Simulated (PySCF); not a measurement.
# Simulated absorption spectrum

Compound: C6H7F3P (charge +1).
Bonds: F1–C2, C2–F3, C2–F4, C2–C5, C5–C6, C6–C7 (double), C7–P8, P8–C9, C9–C10 (double), C5–C10. Hydrogens: H11 on C5; H12 on C6; H13 on C7; H14, H15 on P8; H16 on C9; H17 on C10.

Theory: TDDFT CAM-B3LYP/def2-SVPD, vertical, gas phase, core orbitals frozen in the response in PySCF. Isolated species at its PBE0-D3(BJ)/def2-SVP geometry, gas phase. Torsions of this conformer, `[F:1][C:2]([F:3])([F:4])[CH:5]1[CH:6]=[CH:7][PH2+:8][CH:9]=[CH:10]1`: F1–C2–C5–C6 66°.

Computed states:

| state | E (eV) | f |
| --- | --- | --- |
| S1 | 6.37 | 0.0016 |
| S2 | 6.68 | 0.141 |
| S3 | 6.89 | 0.014 |
| S4 | 7.31 | 0.0003 |
| S5 | 7.32 | 0.025 |
| S6 | 7.56 | 0.642 |
| S7 | 7.64 | 0.0002 |
| S8 | 7.72 | 0.014 |
| S9 | 8.06 | 0.0002 |
| S10 | 8.10 | 0.0031 |

Broadening: Gaussians 0.5 eV wide at half height, area fixed by f = 4.319×10⁻⁹ ∫ε dν̃. The width is an assumption, not a result. The curve ends short of the highest state used, and states not computed would add to its high-energy end.

**Question.** What does the envelope look like, and where are its maxima?

**Answer.** 
```csv
λ (nm),ε (L mol⁻¹ cm⁻¹)
165.2,34717
166.8,30122
168.4,23630
170.0,16969
171.5,11701
173.1,7691
174.7,5387
176.3,4519
177.9,4692
179.4,5432
181.0,6466
182.6,7413
184.2,8007
185.8,8096
187.3,7700
188.9,6854
190.5,5733
192.1,4519
193.7,3369
195.3,2383
196.8,1647
198.4,1064
200.0,659
201.6,394
203.2,228
204.7,133
206.3,73
207.9,40
209.5,21
211.1,11
212.7,6
214.2,3
215.8,2
217.4,1
219.0,0
220.6,0
```

Maxima: 185 nm (6.69 eV), ε about 8100, made up of S2 (93%) (ε in L mol⁻¹ cm⁻¹; maxima over ε = 5, shares over 10%). At its high-energy end, 7.50 eV, the curve is still rising (ε about 34000, from S6).

**Question.** What would ε be at 6.69 eV, the highest of these maxima, with half the width (0.25 eV)?

**Answer.** About 15400 L mol⁻¹ cm⁻¹ against 8130, a factor of about 1.9; a lone state at its own centre would give exactly 2.

**Question.** On this curve, what absorbance would a 10⁻⁵ mol/L sample give at 193 nm over a 1 cm path?

**Answer.** 193 nm is 6.424 eV, where ε is about 3900 L mol⁻¹ cm⁻¹, so A = ε c l ≈ 0.039 (Beer–Lambert, with the gas-phase spectrum and the assumed width).

**Question.** Coming from long wavelengths, where does ε first pass 100 L mol⁻¹ cm⁻¹?

**Answer.** At about 205 nm (6.03 eV), 0.34 eV below S1.

All these states lie below the vertical ionisation energy of 15.19 eV (ΔSCF).

The TDDFT CAM-B3LYP/def2-SVPD run behind this (17 atoms in its input) took 3.5 min of wall time on one thread of Intel Xeon 6975P-C, with a peak memory of 1.3 GiB. The host was shared, so the time is rough.
